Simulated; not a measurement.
Two isomers of C2H4SSi: A = `C#C[SiH2]S`, B = `C1=CS[SiH2]1`.

Program: an electronic-structure code. Geometries: PBE0-D4/def2-TZVP. ΔE: electronic, gas phase. CCSD(T)/CBS adds triple-zeta CCSD(T) − MP2 to the extrapolated MP2 energy (def2 sets, frozen cores). DFT in def2-TZVPP. B3LYP here is the variant with VWN-RPA as its local correlation; programs differ in this. One conformer a species, not always the lowest.

(1) Which isomer does CCSD(T)/CBS put lower? Give the gap. (An estimate is asked.)

(2) Give E(B) − E(A) in kJ/mol with B3LYP-D4, B2PLYP, PBE0-D4, B3LYP, HF/def2-TZVPP, r2SCAN-D4, CCSD/def2-TZVPP. (Estimate.)

(3) Does the order hold for the free energy at 298.15 K (harmonic terms from PBE0-D4)? (Estimate.)

Largest T1 diagnostic: 0.013.

## Answers

(1) The calculation gave: B, by 34.6 kJ/mol.

(2) Computed: B3LYP-D4 -34.4, B2PLYP -29.2, PBE0-D4 -62.3, B3LYP -30.3, HF/def2-TZVPP -10.1, r2SCAN-D4 -49.8, CCSD/def2-TZVPP -28.5. None reverses the order clearly.

(3) The program gave: Yes: G(B) − G(A) = -17.2 kJ/mol, for one conformer each.

The D4 term adds −4.1 kJ/mol with B3LYP and −1.8 kJ/mol with PBE0; it sums over pairs of atoms, weighted by their polarisabilities, and B3LYP, whose exchange is more repulsive, gets the larger term. Leaving LDA and LC-ωPBE aside and taking each functional with its dispersion term where it has one, the values, not all of them listed here, spread over 33.3 kJ/mol, from HSE06-D4 to B2PLYP. LDA lies −25.0 kJ/mol from PBE without D4.

Wall times of runs on species here (8 atoms): LC-wPBE/def2-TZVPP single point (2 runs), 2.5 to 3 s each; B3LYP-D4/def2-TZVPP single point (2 runs), 4.1 to 6 s each; PBE0-D4/def2-TZVP relaxation (2 runs), 19 to 22 s each; PBE0-D4/def2-TZVP vibrational analysis (2 runs), 98 s to 2 min each. They ran on 2 threads of Arm Neoverse V1 or Arm Neoverse V2. The hosts were shared, so the times are rough. The program was a development build.
